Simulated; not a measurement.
Born–Oppenheimer molecular dynamics of ClH₅N₂Si (9 atoms, charge 0, multiplicity 1). It starts from a relaxed structure.

The calculation used RKS revPBE-D4/6-31G*.

```json
{"ensemble": "NVT, Nosé–Hoover chain", "time step": "0.5 fs", "steps asked": "166", "set temperature": "500 K", "thermostat": "time constant 50 fs, chain length 3", "seed": "148731"}
```

Frames 0.5 fs apart, positions in Å, forces in eV/Å.

Velocities at 20 fs (Å/ps):

```
Si 4.76 -1.43 -2.78
Cl 0.40 0.25 -0.24
N -6.20 2.76 3.86
H 0.92 -1.26 19.49
H 35.58 -10.55 -5.58
H -46.34 -14.74 8.94
N -5.16 1.55 0.74
H 3.52 -9.94 12.85
H 17.49 7.56 -13.59
```

```xyz
9
Properties=species:S:1:pos:R:3:forces:R:3 time_fs=20 energy_less_start_eV=0.091 T=418
Si 0.038 -0.072 -0.066 -0.53 0.02 0.17
Cl -0.039 -0.120 2.030 0.00 -0.05 0.25
N 1.620 0.018 -0.754 -0.20 0.04 0.03
H 2.211 -0.811 -0.675 0.13 0.07 0.07
H 2.113 0.875 -0.473 0.14 -0.25 -0.23
H -0.593 1.280 -0.370 0.07 -0.41 -0.07
N -0.721 -1.600 -0.517 0.38 0.67 -1.03
H -1.586 -1.842 -0.042 -0.15 0.00 0.32
H -0.901 -1.657 -1.539 0.15 -0.10 0.49
9
Properties=species:S:1:pos:R:3:forces:R:3 time_fs=20.5 energy_less_start_eV=0.091 T=419
Si 0.041 -0.073 -0.067 -0.79 0.06 0.29
Cl -0.039 -0.120 2.030 0.02 -0.06 0.25
N 1.617 0.019 -0.752 0.24 -0.01 0.02
H 2.212 -0.812 -0.665 -0.02 0.16 0.03
H 2.131 0.869 -0.476 -0.04 -0.30 -0.24
H -0.616 1.273 -0.366 0.15 -0.43 -0.08
N -0.723 -1.599 -0.517 0.46 0.68 -1.16
H -1.585 -1.847 -0.035 -0.12 0.02 0.22
H -0.892 -1.653 -1.545 0.10 -0.13 0.68
9
Properties=species:S:1:pos:R:3:forces:R:3 time_fs=21 energy_less_start_eV=0.098 T=413
Si 0.043 -0.074 -0.069 -1.05 0.09 0.41
Cl -0.039 -0.120 2.030 0.03 -0.06 0.24
N 1.614 0.021 -0.750 0.67 -0.06 0.00
H 2.212 -0.812 -0.655 -0.16 0.22 -0.02
H 2.149 0.863 -0.480 -0.20 -0.33 -0.26
H -0.639 1.264 -0.362 0.23 -0.44 -0.10
N -0.726 -1.598 -0.516 0.53 0.69 -1.20
H -1.583 -1.852 -0.028 -0.06 0.05 0.12
H -0.883 -1.649 -1.550 0.03 -0.16 0.81
9
Properties=species:S:1:pos:R:3:forces:R:3 time_fs=21.5 energy_less_start_eV=0.111 T=401
Si 0.045 -0.074 -0.070 -1.30 0.11 0.53
Cl -0.039 -0.120 2.030 0.05 -0.06 0.24
N 1.611 0.022 -0.748 1.06 -0.11 -0.03
H 2.213 -0.812 -0.646 -0.28 0.27 -0.06
H 2.166 0.856 -0.484 -0.35 -0.33 -0.27
H -0.661 1.254 -0.358 0.29 -0.45 -0.11
N -0.728 -1.597 -0.517 0.57 0.69 -1.17
H -1.582 -1.857 -0.020 0.01 0.08 0.00
H -0.874 -1.647 -1.552 -0.05 -0.20 0.87
9
Properties=species:S:1:pos:R:3:forces:R:3 time_fs=22 energy_less_start_eV=0.127 T=384
Si 0.047 -0.075 -0.071 -1.54 0.12 0.65
Cl -0.039 -0.120 2.030 0.06 -0.06 0.23
N 1.608 0.024 -0.747 1.41 -0.15 -0.06
H 2.212 -0.811 -0.636 -0.38 0.28 -0.10
H 2.183 0.848 -0.489 -0.49 -0.30 -0.27
H -0.683 1.243 -0.354 0.36 -0.44 -0.13
N -0.730 -1.596 -0.517 0.62 0.69 -1.06
H -1.581 -1.862 -0.013 0.10 0.11 -0.11
H -0.865 -1.644 -1.553 -0.13 -0.24 0.85
9
Properties=species:S:1:pos:R:3:forces:R:3 time_fs=22.5 energy_less_start_eV=0.146 T=365
Si 0.049 -0.076 -0.072 -1.77 0.12 0.76
Cl -0.038 -0.119 2.029 0.07 -0.06 0.23
N 1.606 0.025 -0.745 1.70 -0.20 -0.11
H 2.211 -0.809 -0.626 -0.45 0.25 -0.14
H 2.199 0.839 -0.495 -0.59 -0.24 -0.26
H -0.704 1.230 -0.351 0.41 -0.41 -0.14
N -0.733 -1.595 -0.517 0.66 0.69 -0.87
H -1.579 -1.866 -0.005 0.18 0.14 -0.22
H -0.856 -1.642 -1.551 -0.22 -0.28 0.75
9
Properties=species:S:1:pos:R:3:forces:R:3 time_fs=23 energy_less_start_eV=0.167 T=343
Si 0.051 -0.077 -0.074 -1.98 0.11 0.87
Cl -0.038 -0.119 2.029 0.09 -0.06 0.22
N 1.603 0.026 -0.743 1.92 -0.23 -0.17
H 2.208 -0.807 -0.617 -0.49 0.18 -0.16
H 2.213 0.830 -0.501 -0.67 -0.15 -0.24
H -0.724 1.217 -0.347 0.46 -0.38 -0.16
N -0.735 -1.593 -0.518 0.71 0.69 -0.63
H -1.578 -1.870 0.002 0.25 0.17 -0.31
H -0.847 -1.641 -1.548 -0.30 -0.32 0.59
9
Properties=species:S:1:pos:R:3:forces:R:3 time_fs=23.5 energy_less_start_eV=0.189 T=321
Si 0.053 -0.077 -0.075 -2.16 0.09 0.97
Cl -0.038 -0.119 2.029 0.10 -0.06 0.22
N 1.601 0.027 -0.741 2.07 -0.27 -0.23
H 2.205 -0.804 -0.608 -0.49 0.08 -0.18
H 2.225 0.820 -0.508 -0.70 -0.03 -0.21
H -0.743 1.203 -0.345 0.50 -0.33 -0.18
N -0.737 -1.592 -0.519 0.78 0.69 -0.35
H -1.575 -1.874 0.008 0.29 0.19 -0.39
H -0.840 -1.640 -1.544 -0.38 -0.36 0.36
9
Properties=species:S:1:pos:R:3:forces:R:3 time_fs=24 energy_less_start_eV=0.212 T=297
Si 0.054 -0.078 -0.076 -2.32 0.07 1.05
Cl -0.038 -0.119 2.029 0.11 -0.06 0.21
N 1.600 0.029 -0.739 2.13 -0.30 -0.30
H 2.200 -0.801 -0.600 -0.46 -0.04 -0.19
H 2.236 0.810 -0.515 -0.71 0.12 -0.18
H -0.760 1.188 -0.343 0.53 -0.27 -0.19
N -0.739 -1.590 -0.520 0.86 0.70 -0.05
H -1.572 -1.877 0.013 0.31 0.19 -0.43
H -0.833 -1.641 -1.538 -0.44 -0.41 0.09
9
Properties=species:S:1:pos:R:3:forces:R:3 time_fs=24.5 energy_less_start_eV=0.236 T=272
Si 0.056 -0.079 -0.077 -2.46 0.04 1.13
Cl -0.037 -0.119 2.029 0.12 -0.06 0.20
N 1.599 0.030 -0.737 2.13 -0.33 -0.38
H 2.194 -0.798 -0.592 -0.41 -0.19 -0.20
H 2.245 0.801 -0.523 -0.68 0.28 -0.14
H -0.777 1.173 -0.341 0.55 -0.20 -0.21
N -0.740 -1.588 -0.521 0.96 0.72 0.24
H -1.568 -1.880 0.017 0.30 0.18 -0.45
H -0.827 -1.642 -1.532 -0.50 -0.44 -0.19
9
Properties=species:S:1:pos:R:3:forces:R:3 time_fs=25 energy_less_start_eV=0.259 T=248
Si 0.057 -0.079 -0.078 -2.56 0.01 1.19
Cl -0.037 -0.119 2.029 0.13 -0.07 0.20
N 1.598 0.031 -0.735 2.06 -0.35 -0.45
H 2.187 -0.796 -0.584 -0.33 -0.34 -0.19
H 2.253 0.792 -0.531 -0.62 0.45 -0.11
H -0.792 1.157 -0.339 0.55 -0.12 -0.23
N -0.742 -1.586 -0.521 1.07 0.73 0.49
H -1.563 -1.882 0.021 0.25 0.16 -0.44
H -0.823 -1.644 -1.527 -0.54 -0.48 -0.46
9
Properties=species:S:1:pos:R:3:forces:R:3 time_fs=25.5 energy_less_start_eV=0.281 T=225
Si 0.058 -0.080 -0.078 -2.64 -0.02 1.24
Cl -0.037 -0.119 2.029 0.13 -0.07 0.19
N 1.597 0.032 -0.734 1.94 -0.38 -0.53
H 2.179 -0.794 -0.577 -0.25 -0.49 -0.18
H 2.259 0.785 -0.539 -0.54 0.61 -0.07
H -0.806 1.140 -0.339 0.55 -0.03 -0.25
N -0.743 -1.584 -0.522 1.19 0.75 0.66
H -1.558 -1.884 0.023 0.17 0.13 -0.39
H -0.819 -1.648 -1.523 -0.57 -0.50 -0.67
```

Of the whole run (83 fs, mean temperature of the second half 338 K): The conserved energy stayed within 0.17 meV per atom of its start (net change 0.087 meV per atom), so the integration is sound. The mean temperature of the second half is 32 % below the set value. A run of 0.083 ps of so small a system gives no equilibrium averages.

Time of the run: 6.9 min on 2 threads of Intel(R) Xeon(R) Platinum 8259CL CPU @ 2.50GHz (Skylake/Cascade Lake) (shared host), peak memory 0.13 GiB.
